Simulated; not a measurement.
Reactions of CH7BOSi (`OCB[SiH3]`).

Program: an electronic-structure code. Geometries: PBE0-D4/def2-TZVP. ΔE: electronic, gas phase. CCSD(T)/CBS adds triple-zeta CCSD(T) − MP2 to the extrapolated MP2 energy (def2 sets, frozen cores). This one scheme is used for every species. Functionals use def2-TZVPP. B3LYP here is the variant with VWN-RPA as its local correlation; programs differ in this. Elements past krypton have def2 core potentials. For Br, Ga, Sn outer-core shells are correlated without core-valence functions, which leaves a few kJ/mol of doubt a bond. Scalar relativity is left out up to krypton. One conformer a species, not always the lowest. Close contacts that the SMILES don't draw, and that count in the energies: O···Ga 2.46 Å in `[CH3][GaH][BH]CO`; Br···B 2.29 Å in `[SiH3]BCBr`; O···B 1.68 Å in `BCO`.

```json
{"reaction": "`OCB[SiH3]` → `C[SiH2]BO`", "B3LYP-D4 (eV)": "-2.36", "B2PLYP (eV)": "-2.41"}
{"reaction": "`OCB[SiH3]` + `[CH3][GaH2]` → `[CH3][GaH][BH]CO` + SiH₄", "B3LYP-D4 (eV)": "-0.22", "B2PLYP (eV)": "-0.23"}
{"reaction": "`OCB[SiH3]` + HBr → `[SiH3]BCBr` + H₂O", "B3LYP-D4 (eV)": "-0.58", "B2PLYP (eV)": "-0.61"}
{"reaction": "`OCB[SiH3]` → `BC[SiH2]O`", "B3LYP-D4 (eV)": "-2.22", "B2PLYP (eV)": "-2.31"}
{"reaction": "`OCB[SiH3]` → `COB[SiH3]`", "B3LYP-D4 (eV)": "-1.55", "B2PLYP (eV)": "-1.57"}
{"reaction": "`OCB[SiH3]` + `B[SiH2]C` → `C[SiH2]B[SiH3]` + `BCO`", "B3LYP-D4 (eV)": "-0.06", "B2PLYP (eV)": "-0.07"}
{"reaction": "`OCB[SiH3]` → `CB(O)[SiH3]`", "B3LYP-D4 (eV)": "-2.52", "B2PLYP (eV)": "-2.55"}
{"reaction": "`OCB[SiH3]` + CH₃SH → `CSB[SiH3]` + CH₃OH", "B3LYP-D4 (eV)": "-1.18", "B2PLYP (eV)": "-1.20"}
{"reaction": "`OCB[SiH3]` + silanol → `OCBO[SiH3]` + SiH₄", "B3LYP-D4 (eV)": "-1.68", "B2PLYP (eV)": "-1.71"}
{"reaction": "`OCB[SiH3]` + `[Cl][SnH3]` → `[SiH3][SnH2][Cl]` + `BCO`", "B3LYP-D4 (eV)": "-0.46", "B2PLYP (eV)": "-0.50"}
```

Problem. Give the CCSD(T)/CBS values in the same order. (An estimate is asked.)

Solution. The program gave: -2.40, -0.28, -0.75, -2.33, -1.52, -0.11, -2.54, -1.20, -1.64, -0.53 eV.

Largest T1 diagnostic: 0.015, for `CSB[SiH3]`.

Wall-clock times of runs on species here (2 to 13 atoms): PBE0-D4/def2-TZVPP single point (21 runs), 0.2 to 5.5 s each on 2 to 4 threads, plus one NVIDIA H100 GPU for one of the runs; PBE0-D4/def2-TZVP vibrational analysis (18 runs), 0.8 s to 3.2 min each on 2 to 4 threads. They ran on various AMD EPYC, Arm Neoverse and Intel Xeon processors (where recorded). Some hosts and some GPUs were shared with other jobs. The program was a development build.
